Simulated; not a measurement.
All-electron atom: Cr2+ in [Ar] 3d3 4s1 (not the ground configuration).

Method: scalar-relativistic Kohn-Sham, LDA (Slater exchange, Perdew-Wang correlation), spin-polarised, spherical densities, finite nucleus; open shells are filled with parallel spins first; Fermi nuclear charge, rms radius 3.6452 fm; computed with a radial shooting solver on a logarithmic mesh with Libxc functionals.

Energy parts (eV):
total: -28504.059
kinetic: 28780.375
electron-nucleus: -67483.836
Hartree: 11445.203
exchange-correlation: -1245.800

Orbitals (lengths in bohr, moments of r in powers of bohr):
orbital  occ.  eigenvalue (eV)   <1/r>
1s up       1        -5894.687   23.84
1s down     1        -5894.615   23.84
2s up       1        -695.2872   5.035
2s down     1        -693.8111   5.042
2p up       3        -589.8552   4.943
2p down     3        -588.6976   4.950
3s up       1        -102.6739   1.590
3s down     1         -99.2947   1.585
3p up       3         -74.0720   1.462
3p down     3         -70.7442   1.456
3d up       3         -29.9994   1.152
3d down     0         -26.7442   1.140
4s up       1         -21.8053  0.5220
4s down     0         -19.5660  0.5040

The highest occupied level is 4s up at -21.805 eV. The configuration is held as typed, so some empty levels lie below it. The density falls to 0.001 e/bohr^3 at r = 3.68 bohr. The electron density at the nucleus is 1.145e+04 e/bohr^3 (large components only). Summed over all electrons, <r^2> = 20.88 bohr^2, which gives a Langevin (diamagnetic) susceptibility term of -16.5 x 10^-6 cm^3/mol.

Run time: the calculation behind this took 0.13 s of wall time on one thread (processor not recorded).
